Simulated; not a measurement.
Species: K III. Configuration: [Ne] 3s2 3p5 (the NIST ground configuration).

Calculated with a radial shooting solver on a logarithmic mesh with Libxc functionals: non-relativistic Kohn-Sham, PBE, spin-polarised, spherical densities, point nucleus; open shells are filled with parallel spins first.

Energy parts (hartree):
total: -598.38424
kinetic: 597.78303
electron-nucleus: -1406.50068
Hartree: 242.91807
exchange-correlation: -32.58466

Orbitals (lengths in bohr, moments of r in powers of bohr):
orbital  occ.  eigenvalue (hartree)     <r^2>      <r^4>
1s up       1             -129.6866  0.008932  0.0002049
1s down     1             -129.6772  0.008931  0.0002048
2s up       1             -13.73950    0.1801    0.05774
2s down     1             -13.73156    0.1800    0.05761
2p up       3             -11.15101    0.1527    0.04890
2p down     3             -11.13936    0.1527    0.04878
3s up       1              -2.07874     1.762      4.991
3s down     1              -2.03129     1.775      5.091
3p up       3              -1.46186     2.139      7.854
3p down     2              -1.41714     2.171      8.151
3d up       0              -0.58388     4.155      36.39
3d down     0              -0.55098     4.437      41.92
4s up       0              -0.51400     12.61      235.0

The highest occupied level is 3p down at -38.562 eV. Spin moment in Bohr magnetons: 1. The electron density at the nucleus is 4547 e/bohr^3. Summed over all electrons, <r^2> = 15.59 bohr^2, which gives a Langevin (diamagnetic) susceptibility term of -12.3 x 10^-6 cm^3/mol. The density falls to 0.001 e/bohr^3 at r = 3.09 bohr. The spin density at the nucleus is -0.0287 e/bohr^3 (1s -0.1858, 2s 0.0740, 3s 0.0831), a Fermi contact field of -1.5 T.

Timing: the calculation behind this took 0.16 s of wall time on one thread (processor not recorded).
